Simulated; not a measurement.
Ga V, 27 electrons, occupied as [Ar] 3d9.

Method: Dirac Kohn-Sham, PBE, spin-unpolarised, spherical densities, finite nucleus; open shells are shared between the two j in proportion to 2j + 1; Fermi nuclear charge, rms radius 3.9973 fm; computed with a radial shooting solver on a logarithmic mesh with Libxc functionals.

Energy parts (hartree):
| part | energy |
|---|---|
| total | -1939.52594 |
| kinetic | 1978.17856 |
| electron-nucleus | -4622.23448 |
| Hartree | 778.46611 |
| exchange-correlation | -73.93614 |

Orbitals (lengths in bohr, moments of r in powers of bohr):
orbital  occ.  eigenvalue (hartree)     <r^2>      <r>   <1/r>
1s1/2       2             -378.0255  0.003178  0.04860   31.30
2s1/2       2             -48.56183   0.05590   0.2176   6.885
2p1/2       2             -43.23935   0.04355   0.1883   6.844
2p3/2       4             -42.22300   0.04506   0.1918   6.669
3s1/2       2              -7.57075    0.4824   0.6469   2.208
3p1/2       2              -5.84314    0.5173   0.6635   2.083
3p3/2       4              -5.70697    0.5330   0.6735   2.042
3d3/2     3.6              -2.79329    0.6904   0.7415   1.741
3d5/2     5.4              -2.77460    0.6982   0.7457   1.731
4s1/2       0              -1.87149     3.676    1.807  0.7334
4p1/2       0              -1.48416     4.644    2.027  0.6475
4p3/2       0              -1.46854     4.736    2.047  0.6402

The highest occupied level is 3d5/2 at -75.501 eV. Summed over all electrons, <r^2> = 10.77 bohr^2, which gives a Langevin (diamagnetic) susceptibility term of -8.53 x 10^-6 cm^3/mol. For comparison, the ionisation energy in NIST's Atomic Spectra Database is 86.0 eV (semi-empirical). In exact Kohn-Sham theory the highest level is minus the ionisation energy, but local and semilocal functionals leave it too shallow, through self-interaction and a potential that decays too fast; potentials with the right tail come closer. The density falls to 0.001 e/bohr^3 at r = 2.38 bohr.

Beside tabulated values, note that spin-unpolarised runs miss the spin-polarisation part of the exchange energy of open shells.

Timing: the calculation behind this took 0.06 s (wall time) on one thread (processor not recorded).
